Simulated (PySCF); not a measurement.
Someone meant to run B3LYP/6-31+G*, IEF-PCM(water) (PySCF) on CH3Li (SMILES [Li][CH3]), singlet, at a GFN2-xTB geometry (such geometries of metal compounds can be far from the true shape).

PySCF was given this input:
```python
from pyscf import gto, scf, dft, solvent

mol = gto.Mole()
mol.atom = '''
    Li   -1.062434   -0.645958   -0.918277
    C     0.254439    0.154699    0.219916
    H     0.806971   -0.571765    0.824206
    H    -0.165607    0.866160    0.937963
    H     1.019303    0.715288   -0.326831
'''
mol.basis = '6-31+g*'
mol.charge = 0
mol.spin = 0
mol.verbose = 4
mol.build()

mf = dft.RKS(mol)
mf.xc = 'b3lyp'
mf = mf.PCM()
mf.with_solvent.method = 'IEF-PCM'
mf.with_solvent.eps = 'water'
mf.kernel()
```

What the program printed (banner, timings and long lists left out):

```
level_shift factor = 0
DIIS = <class 'pyscf.scf.diis.CDIIS'>
diis_start_cycle = 1
diis_space = 8
diis_damp = 0
SCF conv_tol = 1e-09
SCF conv_tol_grad = None
SCF max_cycles = 50
direct_scf = True
direct_scf_tol = 1e-13
XC library pyscf.dft.libxc version 7.1.2
    S. Lehtola, C. Steigemann, M. J. T. Oliveira, and M. A. L. Marques,  SoftwareX 7, 1–5 (2018)
XC functionals = b3lyp
    P. J. Stephens, F. J. Devlin, C. F. Chabalowski, and M. J. Frisch,  J. Phys. Chem. 98, 11623 (1994)
radial grids:
    Treutler-Ahlrichs [JCP 102, 346 (1995); DOI:10.1063/1.469408] (M4) radial grids

becke partition: Becke, JCP 88, 2547 (1988); DOI:10.1063/1.454033
pruning grids: <function nwchem_prune>
grids dens level: 3
symmetrized grids: False
atomic radii adjust function: <function treutler_atomic_radii_adjust>
small_rho_cutoff = 0
******** <class 'pyscf.solvent.pcm.PCM'> (In testing) ********

WARN: PCM is an experimental feature. It is still in testing.
Features and APIs may be changed in the future.

lebedev_order = 29 (302 grids per sphere)
eps = water
frozen = False
Set gradient conv threshold to 3.16228e-05
Initial guess from minao.
tot grids = 57264
Traceback (most recent call last):
  File "input.py", line 22, in <module>
  File "<string>", line 2, in kernel
  File "site-packages/pyscf/scf/hf.py", line 2099, in scf
  File "site-packages/pyscf/scf/hf.py", line 132, in kernel
  File "site-packages/pyscf/solvent/_attach_solvent.py", line 88, in get_veff
  File "site-packages/pyscf/solvent/ddcosmo.py", line 764, in kernel
  File "site-packages/pyscf/solvent/pcm.py", line 470, in _get_vind
  File "site-packages/pyscf/solvent/pcm.py", line 433, in build
TypeError: unsupported operand type(s) for -: 'str' and 'float'
```

### Question
Diagnose this run.

### Answer
Eps was given the solvent's name. The program stops before any SCF cycle: `TypeError: unsupported operand type(s) for -: 'str' and 'float'`. Mend: 78.3553.
```diff
 mf.with_solvent.method = 'IEF-PCM'
-mf.with_solvent.eps = 'water'
+mf.with_solvent.eps = 78.3553
 mf.kernel()
```
The mended run converges to -47.42055 Eh.
